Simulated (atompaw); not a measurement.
Scattering properties, PAW (atompaw) potential for sulfur

- Element: sulfur
- Generator: atompaw 4.2.0.5
- Type: PAW
- Functional: PBE
- Relativity: scalar-relativistic
- Frozen core: [Ne]
- Valence charge: 6
- Reference configuration: 3s2 3p3 (charge +1)
- Partial waves: 3s (bound): rc 1.85 bohr; 3s channel at -0.9 Ry: rc 1.55 bohr; 3p (bound): rc 1.85 bohr; 3p channel at 1.45 Ry: rc 1.85 bohr
- Local potential: troulliermartins scheme with l = 2 at 0 Ry, radius 1.65 bohr
- Core correction: smooth core density matched at 1.50 bohr
- Augmentation charge: besselshape compensation charge, radius 1.75 bohr; PAW radius 1.85 bohr; waves and projectors: custom rrkj vanderbiltortho

The phase is arctan(r·u′/u) with u = r·R(r), unwrapped; energies in Ry, scanned from -4 to 5 Ry. A pole is an energy at which the radial function vanishes at the test radius. The pseudo phase is shifted by a multiple of π to meet the all-electron one at the reference energy, and phase errors are pseudo minus all-electron; the curves can meet again beyond the range given. Levels narrower than the energy grid can be missing from the lists of poles.

Question: For each channel, where are the poles, and over which energies does the pseudopotential scatter like the atom?

Answer:

| channel | radius (bohr) | reference energy (Ry) | poles, all-electron | poles, pseudo | unbroken range about the reference energy with phases within 0.05 rad | phase error 1 Ry above the reference energy (rad) |
| --- | --- | --- | --- | --- | --- | --- |
| s | 1.85 | -2.03 | 0.29 | 0.28, 3.56 | below 2.3 | -0.000 |
| p | 1.85 | -1.23 | 1.48 | 1.48 | the whole range | -0.000 |

Phases in the p channel:

```csv
E (Ry),all-electron,pseudo
-4.00,1.176,1.176
-3.76,1.150,1.149
-3.52,1.118,1.117
-3.28,1.079,1.078
-3.04,1.029,1.029
-2.80,0.966,0.965
-2.56,0.881,0.881
-2.32,0.765,0.764
-2.08,0.599,0.599
-1.84,0.361,0.361
-1.60,0.037,0.037
-1.36,-0.334,-0.335
-1.12,-0.667,-0.667
-0.88,-0.915,-0.915
-0.64,-1.088,-1.088
-0.40,-1.210,-1.210
-0.16,-1.298,-1.298
0.08,-1.365,-1.365
0.32,-1.418,-1.418
0.56,-1.460,-1.460
0.80,-1.495,-1.495
1.04,-1.525,-1.526
1.28,-1.552,-1.552
1.52,-1.575,-1.575
1.76,-1.596,-1.596
2.00,-1.616,-1.616
2.24,-1.634,-1.635
2.48,-1.652,-1.652
2.72,-1.669,-1.670
2.96,-1.687,-1.687
3.20,-1.704,-1.705
3.44,-1.722,-1.723
3.68,-1.740,-1.742
3.92,-1.760,-1.762
4.16,-1.781,-1.785
4.40,-1.804,-1.809
4.64,-1.829,-1.837
4.88,-1.858,-1.869
```

Run time: the atompaw run behind this took 0.44 s of wall time on one thread (processor not recorded).
